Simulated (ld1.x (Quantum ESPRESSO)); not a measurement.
## LDA (PZ) RRKJ dataset for rhodium, scalar-relativistic all-electron reference.

```json
{
  "Element": "Rh (Z = 45)",
  "Generator": "ld1.x (Quantum ESPRESSO) 7.5",
  "Type": "norm-conserving RRKJ (Kleinman–Bylander form)",
  "Functional": "LDA (PZ)",
  "Relativity": "scalar-relativistic",
  "Frozen core": "[Ar] 3d10",
  "Valence charge": "17",
  "Reference configuration": "4s2 4p6 4d8 5s1 5p0",
  "Partial waves": "4s (bound): rc 1.70 bohr; 4p (bound): rc 1.45 bohr; 4d (bound): rc 1.10 bohr",
  "Local potential": "all-electron potential smoothed inside 1.65 bohr (lloc = -1)",
  "Core correction": "a·sin(br)/r model core, default radius (core density twice the valence density)",
  "rho0": "0.001"
}
```

Occupied shells without a wave of their own: 5s. They enter only through the test configuration that unscreens the potential, and ld1.x also counts them in the model core charge.

All-electron outer shells of the reference configuration (LDA (PZ), scalar-relativistic, ld1.x):

```json
{"shell": "3p", "level (eV)": "-482.56", "outermost node (bohr)": "0.15", "outermost maximum (bohr)": "0.34"}
{"shell": "3d", "level (eV)": "-301.01", "outermost node (bohr)": "–", "outermost maximum (bohr)": "0.29"}
{"shell": "4s", "level (eV)": "-82.55", "outermost node (bohr)": "0.47", "outermost maximum (bohr)": "0.88"}
{"shell": "4p", "level (eV)": "-50.53", "outermost node (bohr)": "0.47", "outermost maximum (bohr)": "0.94"}
{"shell": "4d", "level (eV)": "-6.15", "outermost node (bohr)": "0.46", "outermost maximum (bohr)": "1.15"}
{"shell": "5s", "level (eV)": "-4.59", "outermost node (bohr)": "1.19", "outermost maximum (bohr)": "2.63"}
{"shell": "5p", "level (eV)": "-0.97", "outermost node (bohr)": "1.35", "outermost maximum (bohr)": "3.78"}
```

Question: Does the generator finish with these settings?

Answer: No. ld1.x (Quantum ESPRESSO) 7.5 stopped with "run_pseudo: Errors in PS-KS equation": the pseudo-atom solver did not find the valence states with the expected number of nodes, which is the usual sign of a ghost state. Before that it printed "Warning: n=2, l=0 expected 1 nodes, found 2".

Timing: the calculation behind this lasted 0.65 s of wall time on one thread (processor not recorded).
